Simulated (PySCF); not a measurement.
Job file and geometry (Å, from GFN2-xTB) of an NMR shielding run on `C1[C@@H](C=O)[O+]([GaH3-])CC1`, C5H11GaO2, PySCF 2.14.0, density-fitted response routines, GIAO PBE0/pcSseg-1 NMR shielding, non-relativistic, gas phase; density fitting, a coarse starting grid and PySCF grid level 2 are the driver's defaults:

```
$ OMP_NUM_THREADS=1 python probes_run.py task.json out

{"job": {"kind": "nmr", "xc": "PBE0", "basis": "pcSseg-1"}, "charge": 0, "multiplicity": 1}
O      0.280986     2.067835     0.683222
C     -0.496516     1.855977    -0.210021
C     -0.484945     0.546603    -0.963495
C     -1.664451    -0.355096    -0.532663
C     -0.992529    -1.333364     0.430371
C      0.395622    -1.451417    -0.182479
O      0.707374    -0.127652    -0.606592
Ga     2.112813     0.805177     0.868996
H     -1.260188     2.589646    -0.511141
H     -0.494611     0.749971    -2.043510
H     -2.068053    -0.882294    -1.397359
H     -2.464544     0.217201    -0.066341
H     -1.510187    -2.286996     0.494478
H     -0.912743    -0.894383     1.427042
H      0.396211    -2.117034    -1.055563
H      1.171411    -1.760363     0.522468
H      1.522528     0.403429     2.250245
H      3.125412    -0.262625     0.312291
H      2.626605     2.244634     0.572590
```

Q: What does the program print?

A: 
```
coarse grid: 70872 points
cycle   1  E = -2271.3096600147  dE =  6.496e-01  |g| = 1.219e+00  |ddm| = 3.870e+00
cycle   2  E = -2270.8663997095  dE =  4.433e-01  |g| = 1.967e+00  |ddm| = 2.090e+00
cycle   3  E = -2271.4707591028  dE = -6.044e-01  |g| = 4.105e-01  |ddm| = 1.650e+00
cycle   4  E = -2271.4980822793  dE = -2.732e-02  |g| = 1.011e-01  |ddm| = 2.894e-01
cycle   5  E = -2271.4992930885  dE = -1.211e-03  |g| = 2.308e-02  |ddm| = 7.559e-02
cycle   6  E = -2271.4993725911  dE = -7.950e-05  |g| = 1.084e-02  |ddm| = 2.249e-02
cycle   7  E = -2271.4993917326  dE = -1.914e-05  |g| = 1.391e-03  |ddm| = 8.186e-03
cycle   8  E = -2271.4993920839  dE = -3.513e-07  |g| = 4.724e-04  |ddm| = 1.595e-03
final grid: 150840 points
cycle   9  E = -2271.4993125496  dE = -1.676e-07  |g| = 8.361e-04  |ddm| = 3.207e-03
cycle  10  E = -2271.4993122117  dE =  3.378e-07  |g| = 1.604e-03  |ddm| = 1.489e-03
cycle  11  E = -2271.4993126785  dE = -4.668e-07  |g| = 1.568e-04  |ddm| = 1.042e-03
cycle  12  E = -2271.4993126835  dE = -4.998e-09  |g| = 1.615e-05  |ddm| = 1.174e-04
cycle  13  E = -2271.4993126836  dE = -4.093e-11  |g| = 7.378e-06  |ddm| = 1.528e-05
converged SCF energy = -2271.4993126836

GIAO shielding tensors (ppm)
atom      isotropic    diamagn.    paramagn.     s11        s22        s33       span
  0 O     -297.308     403.072    -700.380   -801.271   -475.501    384.847   1186.118
  1 C      -18.791     252.404    -271.195   -117.118    -35.583     96.328    213.447
  2 C      103.379     249.899    -146.520     61.113    105.121    143.902     82.789
  3 C      157.107     252.000     -94.892    127.417    167.562    176.343     48.926
  4 C      159.355     250.385     -91.031    138.935    166.610    172.520     33.585
  5 C      111.254     245.378    -134.124     67.558    105.371    160.834     93.276
  6 O      273.896     400.591    -126.696    189.547    285.800    346.339    156.792
  7 Ga    1429.350    2636.308   -1206.958   1326.775   1406.509   1554.767    227.992
  8 H       22.089      28.441      -6.352     20.406     20.951     24.911      4.505
  9 H       27.145      30.762      -3.617     22.069     26.055     33.311     11.242
 10 H       29.495      30.923      -1.427     24.310     27.081     37.095     12.785
 11 H       29.743      30.923      -1.179     25.887     26.922     36.422     10.535
 12 H       29.909      29.550       0.359     25.062     26.845     37.820     12.758
 13 H       29.769      31.042      -1.273     25.575     27.993     35.740     10.165
 14 H       27.897      29.989      -2.092     22.844     25.763     35.084     12.240
 15 H       26.453      29.473      -3.020     21.574     27.157     30.629      9.056
 16 H       26.718      29.472      -2.754     20.766     24.085     35.303     14.538
 17 H       26.647      29.318      -2.671     19.397     24.608     35.937     16.540
 18 H       26.612      28.715      -2.103     19.777     23.425     36.634     16.857
```

Relativistic effects, spin–orbit coupling among them, are left out; they matter for Ga and for the light atoms bonded to it.

Size and cost of the density-fitted run: 215 basis functions, 94 s wall time on 1 thread of an Arm Neoverse N1, shared host; peak memory 0.96 GiB.
